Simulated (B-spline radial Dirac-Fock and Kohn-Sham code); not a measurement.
**X-ray form factors of rutherfordium in several charge states**

Calculated with a B-spline atomic structure program, using Dirac-Fock densities.

Configurations: Rf⁹⁵⁺ [He] 2s2 2p5; Rf⁹⁶⁺ [He] 2s2 2p4; Rf⁹⁷⁺ [He] 2s2 2p3; Rf⁹⁸⁺ [He] 2s2 2p2; Rf⁹⁹⁺ [He] 2s2 2p1. The first column is f₀ of Rf⁹⁵⁺, the others are differences from it.

| s (Å⁻¹) | Rf⁹⁵⁺ | Δ Rf⁹⁶⁺ | Δ Rf⁹⁷⁺ | Δ Rf⁹⁸⁺ | Δ Rf⁹⁹⁺ |
| --- | --- | --- | --- | --- | --- |
| 0 | 9.000 | -1.000 | -2.000 | -3.000 | -4.000 |
| 0.1 | 8.999 | -1.000 | -2.000 | -2.999 | -3.999 |
| 0.2 | 8.995 | -0.999 | -1.999 | -2.998 | -3.997 |
| 0.3 | 8.989 | -0.998 | -1.997 | -2.995 | -3.994 |
| 0.4 | 8.980 | -0.997 | -1.994 | -2.991 | -3.989 |
| 0.5 | 8.968 | -0.995 | -1.991 | -2.986 | -3.982 |
| 0.7 | 8.938 | -0.991 | -1.982 | -2.973 | -3.965 |
| 0.9 | 8.898 | -0.985 | -1.971 | -2.956 | -3.942 |
| 1.1 | 8.848 | -0.978 | -1.956 | -2.935 | -3.914 |
| 1.4 | 8.755 | -0.965 | -1.930 | -2.896 | -3.862 |
